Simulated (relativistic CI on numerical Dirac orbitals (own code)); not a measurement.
## Radial parameters of Rn⁸⁺

These numbers are calculated, not measured: Dirac-Coulomb-Breit CI, separate exchange-only KLI orbitals for each configuration, QED by a radiative potential, unscaled Slater integrals (own radial code, finite nucleus).

Slater integrals F^k, G^k are unscaled and averaged over j, outside the closed core [Kr] 4d10 4f14 5s2; ζ comes from projecting the Hamiltonian with its Breit term on Σ l·s of the shell.

- 5p6.5d9.6s: ζ(5d) = 14711, G^2(5d,6s) = 27484 cm⁻¹; <r>(5d) = 1.031, <r^2>(5d) = 1.203, <r>(6s) = 1.605, <r^2>(6s) = 2.858 (bohr units).
- 5p6.5d9.5f: ζ(5d) = 14681, F^2(5d,5f) = 71431, F^4(5d,5f) = 45464, G^1(5d,5f) = 82114, G^3(5d,5f) = 50787, G^5(5d,5f) = 36209, ζ(5f) = 561.21 cm⁻¹; <r>(5d) = 1.032, <r^2>(5d) = 1.205, <r>(5f) = 1.519, <r^2>(5f) = 2.649 (bohr units).
- 5p6.5d9.6p: ζ(5d) = 14884, F^2(5d,6p) = 47541, G^1(5d,6p) = 16308, G^3(5d,6p) = 15342, ζ(6p) = 38086 cm⁻¹; <r>(5d) = 1.028, <r^2>(5d) = 1.197, <r>(6p) = 1.838, <r^2>(6p) = 3.756 (bohr units).

In this model ζ of a weakly bound d, f or g electron outside closed shells comes out too small, for d by up to a factor of two or three and at times with the wrong sign; that of an outer p electron is too small as well.

Averages of the first 10 configurations, taken without configuration mixing, which lowers the lowest level and can move excited configurations by several eV; other configurations of the list can lie among them:

```tsv
Configuration	Parity	States	Average energy above the lowest level (eV)
5p6.5d10	even	1	0.0
5p6.5d9.6s	even	20	37.6
5p6.5d9.5f	odd	140	74.3
5p6.5d9.6p	odd	60	58.1
5p6.5d9.5g	even	180	110.9
5p6.5d9.6d	even	100	82.9
5p6.5d9.7s	even	20	90.6
5p5.5d10.5f	even	84	169.0
5p6.5d9.7p	odd	60	99.2
5p6.5d9.6f	odd	140	106.6
```

The run behind this needed 0.81 s on one thread of Intel Xeon 6975P-C (Granite Rapids). The host was shared with other jobs.
